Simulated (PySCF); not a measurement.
An unknown gives this computed stick spectrum. The calculation used TDDFT PBE0/def2-SVPD, vertical, gas phase, core orbitals frozen in the response (PySCF 2.14.0, density-fitted response routines). Geometries: GFN2-xTB, one conformer each.

```tsv
state	ν̃ (cm⁻¹)	f	main configurations (H = HOMO, L = LUMO)
S1	45040	0.0019	H→L (98%)
S2	49800	0.0019	H-1→L (98%)
S3	53930	0.0033	H-3→L (95%)
S4	55930	0.025	H-4→L (70%), H-2→L (27%)
S5	60650	0.312	H-2→L (60%), H-4→L (24%)
S6	62170	0.026	H→L+1 (92%)
```

Triplets computed (Tamm–Dancoff): 4.38, 5.33 eV.

**Question.** Which candidate is it? All have the formula C4H8O2S.
A. `O=S1(=O)CCCC1`
B. `C1C[C@@H](C)S1(=O)=O`
C. `C=CS(=O)(=O)CC`

**Answer.** C. Its S1, at 5.58 eV, is the lowest among the candidates; the nearest of the others has S1 at 7.32 eV. S1 is HOMO→LUMO (98%). Löwdin shares by element: HOMO oxygen 52%, carbon 12% or more, sulfur 12% (atoms not listed hold the other 24%); LUMO carbon 68% or more, sulfur 8%, hydrogen 6% or more (atoms not listed hold the other 19%). At the same level the other candidates give, for their lowest levels:
- `C[C@@H]1CCS1(=O)=O`: 7.41 eV (f 0.012); 7.69 eV (f 0.020); 7.94 eV (f 0.034); 8.00 eV (f 0.007); 8.12 eV (f 0.025); T1 7.13 eV; HOMO -8.26, LUMO 0.29 eV
- `O=S1(=O)CCCC1`: 7.32 eV (f 0.012); 7.68 eV (f 0.001); 7.75 eV (f 0.014); 7.92 eV (f 0.001); 8.19 eV (f 0.002); T1 7.09 eV; HOMO -8.14, LUMO 0.25 eV

Conformer computed: `[CH2:1]=[CH:2][S:3](=[O:4])(=[O:5])[CH2:6][CH3:7]`: C1–C2–S3–O4 18°, C2–S3–C6–C7 -59°.

Timing: 3 timed runs behind this (TDDFT PBE0/def2-SVPD; inputs of 15 atoms) needed 34 s to 1.8 min of wall time each, on one thread of Arm Neoverse V1 (where recorded). Some hosts were shared, so the times are rough.
